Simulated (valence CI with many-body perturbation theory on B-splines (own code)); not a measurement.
**Es⁶⁰⁺ in brief**

Level of theory: valence CI with perturbative core correlation (CI+MBPT): three valence electrons over a frozen Dirac-Fock core [Kr], radial functions for each j: 7 s, 7 p, 8 d, 6 f, 4 g, 1 h, with the one-electron correlation potential Σ1, the two-electron term Σ2, the three-electron term Σ3, Breit, model QED; selected CI, second order for the rest, scaled by the run's own slope (own B-spline code, finite nucleus).

No measured spectrum was set against this ion. As an estimate, large intervals hold to a few tenths of a per cent, small ones and those within an open d or f shell to about a per cent. The list stops below the first excitations out of the core. Only levels of the ground parity were solved; by the run's estimate the other parity begins above the list, which can be wrong where configurations are misplaced.

Levels are named by their leading jj configuration (3d3/2^4 stands for four electrons in 3d with j = 3/2), which in mixed levels can hold well under half, so a name can repeat and another be missing.

Rates and lifetimes use the calculated energies. Strong lines usually hold to 10 to 20 %, long lifetimes can be off by a factor of two.

Question: What is the ground level?

Answer: (4d3/2^3) J=3/2, composition 43 % 4d3 2D + 39 % 4d3 4F + 13 % 4d3 2P, g = 0.756.

Question: What is the ionisation energy?

Answer: 3949.8 eV; NIST lists 3947 ± 10 eV (theoretical).

Question: How well does LS coupling describe the low levels?

Answer: Among the lowest 16 levels the leading LS term, summed over configurations, holds 58 % on average. For single configurations the figures are 58 % in LS and 100 % in jj coupling. Terms mix most in the J = 3/2 level at 676590 cm⁻¹, where the leading one holds 38 %.

Cost: the run behind this took 25 s on one thread of Intel Xeon 6975P-C (Granite Rapids). The host was shared with other jobs, which can slow a run.
